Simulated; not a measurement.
Reaction (ligand exchange at the Si–Cl bond): `CO[Si](N)([SiH3])Cl` + H–F → `CO[Si](N)(F)[SiH3]` + HCl

Program: an electronic-structure code. Geometries: PBE0-D4/def2-TZVP. ΔE: electronic, gas phase. CBS: MP2 limit from def2 TZ/QZ plus the TZ coupled-cluster correction, frozen cores. This one scheme is used for every species. DFT in def2-TZVPP. B3LYP here is the variant with VWN-RPA as its local correlation; programs differ in this. Each species was taken in one conformer, which may not be the lowest.

`CO[Si](N)([SiH3])Cl`:

```xyz
14

C     1.155    0.668   -1.949
O     0.170    0.764   -0.939
Si   -0.183   -0.414    0.131
N     1.208   -0.948    0.960
Si   -1.923    0.454    1.420
Cl   -0.842   -2.117   -0.847
H     1.353    1.673   -2.325
H     0.799    0.045   -2.774
H     2.085    0.242   -1.560
H     1.372   -1.927    1.121
H     1.696   -0.360    1.615
H    -2.413   -0.597    2.352
H    -3.049    0.914    0.567
H    -1.428    1.603    2.228
```

H–F:

Cartesian coordinates in Å:
```
F -0.422 0.057 0.173
H 0.422 -0.057 -0.173
```

`CO[Si](N)(F)[SiH3]`:

```xyz
14

C    -2.204    0.818    0.224
O    -1.170    0.014   -0.308
Si    0.287   -0.242    0.367
N     1.003    1.234    0.834
F     0.163   -1.043    1.750
Si    1.437   -1.564   -1.177
H    -2.819    0.237    0.917
H    -1.803    1.689    0.752
H    -2.832    1.160   -0.601
H     1.222    1.952    0.165
H     1.598    1.278    1.644
H     0.679   -2.792   -1.534
H     2.758   -1.963   -0.618
H     1.681   -0.775   -2.416
```

HCl:

Z-matrix (Å, degrees):
```
Cl
H 1 1.279
```

| level | ΔE (kJ/mol) | difference from CCSD(T)/CBS |
| --- | --- | --- |
| r2SCAN-D4 | -43.6 | -4.1 |
| PBE0-D4 | -34.7 | 4.8 |
| ωB97X-V | -43.9 | -4.4 |
| ωB97M-V | -42.4 | -2.9 |
| PBE0 | -39.6 | -0.1 |
| B3LYP | -52.7 | -13.2 |
| CCSD(T)/def2-TZVPP | -44.3 | -4.8 |
| MP2/def2-QZVPP | -34.2 | 5.3 |
| HF/CBS(def2) | -60.4 | -20.9 |
| MP2/CBS(def2) | -31.5 | 8.0 |
| CCSD(T)/CBS | -39.5 | 0 |

Largest T1 diagnostic among the species: 0.012.

The D4 term adds +8.8 kJ/mol with B3LYP and +4.9 kJ/mol with PBE0; it sums over pairs of atoms, weighted by their polarisabilities, and B3LYP, whose exchange is more repulsive, gets the larger term. In def2-TZVPP, CCSD(T) changes the Hartree–Fock value by +14.0 kJ/mol (the triples alone add +3.2 kJ/mol) and MP2 changes it by +22.0 kJ/mol.

CCSD(T)/CBS has its own doubt, a few kJ/mol and more with outer-core shells, so smaller differences from it don't rank the levels.

Wall-clock times of runs on species here (2 to 14 atoms): B97M-V/def2-TZVPP single point (2 runs), 0.45 to 0.7 s each on 2 threads; PBE0-D4/def2-TZVP vibrational analysis (2 runs), 1.2 to 1.5 s each on 2 threads; wB97M-V/def2-TZVPP single point (4 runs), 0.55 to 7 s each on 2 threads, plus one NVIDIA H100 GPU for 2 of the runs; PBE0-D4/def2-TZVP relaxation (4 runs), 0.65 to 43 s each on 2 threads, plus one NVIDIA H100 GPU for 2 of the runs. The processor was AMD EPYC 7R13 (where recorded). Some hosts and some GPUs were shared, so the times are rough. The program was a development build.
